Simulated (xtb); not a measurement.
xtb input (GFN2-xTB):

```bash
xtb mol.xyz --gfn 2 --sp --chrg -1 --uhf 0
```
mol.xyz:
```
10

C     -1.97723565     0.19290964     0.37995491
C     -0.68865013     0.60227504    -0.26283132
C      0.47066605    -0.10075517    -0.04994972
O      0.70081760    -1.12426625     0.64511093
O      1.61516907     0.42061896    -0.73738613
H     -2.41028913     0.95988551     1.04632939
H     -1.80044018    -0.69677299     0.99027984
H     -2.77617883    -0.06280368    -0.33847585
H     -0.66077050     1.46979809    -0.91086996
H      2.29110372    -0.20750571    -0.45210502
```

Output:

```
           -------------------------------------------------
          |                Calculation Setup                |
           -------------------------------------------------

           -------------------------------------------------
          |                 G F N 2 - x T B                 |
           -------------------------------------------------

        Reference                      10.1021/acs.jctc.8b01176
      * Hamiltonian:
        H0-scaling (s, p, d)           1.850000    2.230000    2.230000
        zeta-weighting                 0.500000
      * Dispersion:
        s8                             2.700000
        a1                             0.520000
        a2                             5.000000
        s9                             5.000000
      * Repulsion:
        kExp                           1.500000    1.000000
        rExp                           1.000000
      * Coulomb:
        alpha                          2.000000
        third order                    shell-resolved
        anisotropic                    true
        a3                             3.000000
        a5                             4.000000
        cn-shift                       1.200000
        cn-exp                         4.000000
        max-rad                        5.000000

          ...................................................
          :                      SETUP                      :
          :.................................................:
          :  # basis functions                  25          :
          :  # atomic orbitals                  25          :
          :  # shells                           15          :
          :  # electrons                        30          :
          :  max. iterations                   250          :
          :  Hamiltonian                  GFN2-xTB          :
          :  restarted?                      false          :
          :  GBSA solvation                  false          :
          :  PC potential                    false          :
          :  electronic temp.          300.0000000     K    :
          :  accuracy                    1.0000000          :
          :  -> integral cutoff          0.2500000E+02      :
          :  -> integral neglect         0.1000000E-07      :
          :  -> SCF convergence          0.1000000E-05 Eh   :
          :  -> wf. convergence          0.1000000E-03 e    :
          :  Broyden damping             0.4000000          :
          :  net charge                         -1          :
          :  unpaired electrons                  0          :
          ...................................................

 iter      E             dE          RMSdq      gap      omega  full diag
   1    -17.3931492 -0.173931E+02  0.467E+00    5.35       0.0  T
   2    -17.4449579 -0.518087E-01  0.225E+00    4.70       1.0  T
   3    -17.4456356 -0.677707E-03  0.129E+00    5.04       1.0  T
   4    -17.4491091 -0.347357E-02  0.564E-01    4.73       1.0  T
   5    -17.4502955 -0.118633E-02  0.113E-01    4.80       1.0  T
   6    -17.4503003 -0.483985E-05  0.409E-02    4.81       1.0  T
   7    -17.4503048 -0.447000E-05  0.135E-02    4.81       2.3  T
   8    -17.4503050 -0.234815E-06  0.545E-03    4.81       5.8  T
   9    -17.4503050 -0.219061E-07  0.150E-03    4.81      21.1  T
  10    -17.4503050 -0.372869E-08  0.642E-04    4.81      49.3  T
  11    -17.4503050 -0.141642E-08  0.294E-04    4.81     107.5  T

   *** convergence criteria satisfied after 11 iterations ***

         #    Occupation            Energy/Eh            Energy/eV
      -------------------------------------------------------------
         1        2.0000           -0.4896319             -13.3236
       ...           ...                  ...                  ...
         9        2.0000           -0.2920987              -7.9484
        10        2.0000           -0.2765776              -7.5261
        11        2.0000           -0.2533026              -6.8927
        12        2.0000           -0.2325846              -6.3289
        13        2.0000           -0.2147205              -5.8428
        14        2.0000           -0.1577278              -4.2920
        15        2.0000           -0.1074708              -2.9244 (HOMO)
        16                          0.0693247               1.8864 (LUMO)
        17                          0.2588457               7.0436
        18                          0.3379846               9.1970
        19                          0.3411428               9.2830
        20                          0.3560258               9.6880
       ...                                ...                  ...
        25                          0.8464007              23.0317
      -------------------------------------------------------------
                  HL-Gap            0.1767955 Eh            4.8109 eV
             Fermi-level           -0.0190731 Eh           -0.5190 eV

 SCC (total)                   0 d,  0 h,  0 min,  0.005 sec
 SCC setup                      ...        0 min,  0.000 sec (  2.288%)
 Dispersion                     ...        0 min,  0.000 sec (  1.090%)
 classical contributions        ...        0 min,  0.000 sec (  0.511%)
 integral evaluation            ...        0 min,  0.001 sec ( 10.677%)
 iterations                     ...        0 min,  0.003 sec ( 58.308%)
 molecular gradient             ...        0 min,  0.001 sec ( 22.627%)
 printout                       ...        0 min,  0.000 sec (  4.235%)

         :::::::::::::::::::::::::::::::::::::::::::::::::::::
         ::                     SUMMARY                     ::
         :::::::::::::::::::::::::::::::::::::::::::::::::::::
         :: total energy             -17.284905301316 Eh    ::
         :: gradient norm              0.025777961729 Eh/a0 ::
         :: HOMO-LUMO gap              4.810850205692 eV    ::
         ::.................................................::
         :: SCC energy               -17.450303960562 Eh    ::
         :: -> isotropic ES            0.199742733113 Eh    ::
         :: -> anisotropic ES          0.006369419680 Eh    ::
         :: -> anisotropic XC          0.000134515800 Eh    ::
         :: -> dispersion             -0.005383251705 Eh    ::
         :: repulsion energy           0.165398659246 Eh    ::
         :: add. restraining           0.000000000000 Eh    ::
         :: total charge              -1.000000000000 e     ::
         :::::::::::::::::::::::::::::::::::::::::::::::::::::

           -------------------------------------------------
          |                Property Printout                |
           -------------------------------------------------

    * Orbital Energies and Occupations

         #    Occupation            Energy/Eh            Energy/eV
      -------------------------------------------------------------
         1        2.0000           -0.4896319             -13.3236
       ...           ...                  ...                  ...
         3        2.0000           -0.4103258             -11.1655
         4        2.0000           -0.3958951             -10.7729
         5        2.0000           -0.3472240              -9.4484
         6        2.0000           -0.3373632              -9.1801
         7        2.0000           -0.3111596              -8.4671
         8        2.0000           -0.3045460              -8.2871
         9        2.0000           -0.2920987              -7.9484
        10        2.0000           -0.2765776              -7.5261
        11        2.0000           -0.2533026              -6.8927
        12        2.0000           -0.2325846              -6.3289
        13        2.0000           -0.2147205              -5.8428
        14        2.0000           -0.1577278              -4.2920
        15        2.0000           -0.1074708              -2.9244 (HOMO)
        16                          0.0693247               1.8864 (LUMO)
        17                          0.2588457               7.0436
        18                          0.3379846               9.1970
        19                          0.3411428               9.2830
        20                          0.3560258               9.6880
        21                          0.3681227              10.0171
        22                          0.3891201              10.5885
        23                          0.4631932              12.6041
        24                          0.6635118              18.0551
        25                          0.8464007              23.0317
      -------------------------------------------------------------
                  HL-Gap            0.1767955 Eh            4.8109 eV
             Fermi-level           -0.0190731 Eh           -0.5190 eV

     #   Z          covCN         q      C6AA      α(0)
     1   6 C        3.750    -0.056    21.649     6.636
     2   6 C        2.885    -0.198    33.213     9.448
     3   6 C        2.687     0.278    22.301     7.728
     4   8 O        0.856    -0.658    27.588     7.042
     5   8 O        1.654    -0.525    23.438     6.535
     6   1 H        0.923    -0.035     3.742     3.025
     7   1 H        0.924     0.012     2.857     2.643
     8   1 H        0.923    -0.035     3.742     3.025
     9   1 H        0.925    -0.051     4.104     3.168
    10   1 H        0.805     0.268     0.827     1.428

 Mol. C6AA /au·bohr⁶  :       1129.624996
 Mol. C8AA /au·bohr⁸  :      24265.533683
 Mol. α(0) /au        :         50.679944

Wiberg/Mayer (AO) data.
largest (>0.10) Wiberg bond orders for each atom

 ---------------------------------------------------------------------------
     #   Z sym  total        # sym  WBO       # sym  WBO       # sym  WBO
 ---------------------------------------------------------------------------
     1   6 C    3.987 --     2 C    1.027     7 H    0.987     6 H    0.977
                             8 H    0.977
     2   6 C    3.822 --     3 C    1.552     1 C    1.027     9 H    0.972
                             4 O    0.210
     3   6 C    3.912 --     2 C    1.552     4 O    1.420     5 O    0.906
     4   8 O    1.752 --     3 C    1.420     2 C    0.210
     5   8 O    1.967 --    10 H    0.909     3 C    0.906
     6   1 H    0.999 --     1 C    0.977
     7   1 H    1.000 --     1 C    0.987
     8   1 H    0.999 --     1 C    0.977
     9   1 H    0.997 --     2 C    0.972
    10   1 H    0.928 --     5 O    0.909
 ---------------------------------------------------------------------------

Topologies differ in total number of bonds
Writing topology from bond orders to xtbtopo.mol

molecular dipole:
                 x           y           z       tot (Debye)
 q only:       -0.237       0.362      -0.205
   full:       -0.273       0.395      -0.220       1.343
molecular quadrupole (traceless):
                xx          xy          yy          xz          yz          zz
 q only:       -0.487       1.412      -1.153       0.289       3.842       1.641
  q+dip:        1.311       0.344      -2.030       0.498       4.481       0.719
   full:        1.304       0.664      -2.137       0.297       4.567       0.833

           -------------------------------------------------
          | TOTAL ENERGY              -17.284905301316 Eh   |
          | GRADIENT NORM               0.025777961729 Eh/α |
          | HOMO-LUMO GAP               4.810850205692 eV   |
           -------------------------------------------------

------------------------------------------------------------------------
------------------------------------------------------------------------
 total:
 SCF:
Note: The following floating-point exceptions are signalling: IEEE_UNDERFLOW_FLAG IEEE_DENORMAL
normal termination of xtb
```

It need not be the lowest isomer of its formula. Whether it binds its extra electron was not tested at this geometry.
